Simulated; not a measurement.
Isolated molecules relaxed with PBE0-D4/def2-TZVP; ΔE leaves out vibrations. CCSD(T)/CBS is the MP2 limit (def2-TZVPP, def2-QZVPP) plus CCSD(T) − MP2 in def2-TZVPP, frozen cores. This one scheme is used for every species. DFT in def2-TZVPP. Elements past krypton have def2 core potentials. For In outer-core shells are correlated without core-valence functions, which leaves a few kJ/mol of doubt a bond. One conformer a species, not always the lowest.

`[F][In]([F])[Cl]` + CH₃NH₂ → `C[NH][In]([F])[F]` + HCl  (ligand exchange at the In–Cl bond)

Is it downhill or uphill in electronic energy at CCSD(T)/CBS, and by how much? (Best estimate.)

The calculation gave: Uphill: ΔE = +88.6 kJ/mol.

What do these levels give: B97M-V, r2SCAN0-D4, ωB97X-V, revPBE, BLYP, LC-ωPBE, RPA@PBE/def2-TZVPP, HF/def2-SVP, MP2/def2-SVP, CCSD/def2-SVP, HF/CBS(def2), MP2/CBS(def2)? (An estimate is asked.)

The program gave: B97M-V 104.5, r2SCAN0-D4 101.4, ωB97X-V 96.2, revPBE 96.3, BLYP 93.2, LC-ωPBE 95.3, RPA@PBE/def2-TZVPP 83.7, HF/def2-SVP 119.8, MP2/def2-SVP 94.9, CCSD/def2-SVP 97.2, HF/CBS(def2) 120.0, MP2/CBS(def2) 86.8 kJ/mol.

What do rigid-rotor, harmonic-oscillator terms from PBE0-D4/def2-TZVP frequencies (298.15 K, 1 bar) make of the CCSD(T)/CBS value? (Best estimate.)

The program gave: ΔZPE = -12.6 kJ/mol, ΔH = +78.9 kJ/mol, ΔS = -7 J/(mol·K), ΔG = +81.2 kJ/mol.

Largest T1 diagnostic among the species: 0.016.

Leaving LDA and LC-ωPBE aside and taking each functional with its dispersion term where it has one, the values, not all of them listed here, spread over 16.1 kJ/mol, from BLYP-D4 to B97M-V. LDA lies −10.6 kJ/mol from PBE without D4. At CCSD(T), def2-SVP lies +6.1 kJ/mol from the extrapolated value and def2-TZVPP −0.6 kJ/mol.

Wall times of runs on species here (2 to 9 atoms): CCSD(T)/def2-QZVPP single point, 0.95 s on 2 threads; r2SCAN0-D4/def2-TZVPP single point (4 runs), 0.55 to 4.8 s each on 2 to 4 threads; B97M-V/def2-TZVPP single point (4 runs), 0.7 to 10 s each on 2 to 4 threads; PBE0-D4/def2-TZVP vibrational analysis (4 runs), 1.5 s to 2.3 min each on 2 to 4 threads. The processor was Arm Neoverse V2 (where recorded). Some hosts were shared, and the program was a development build.
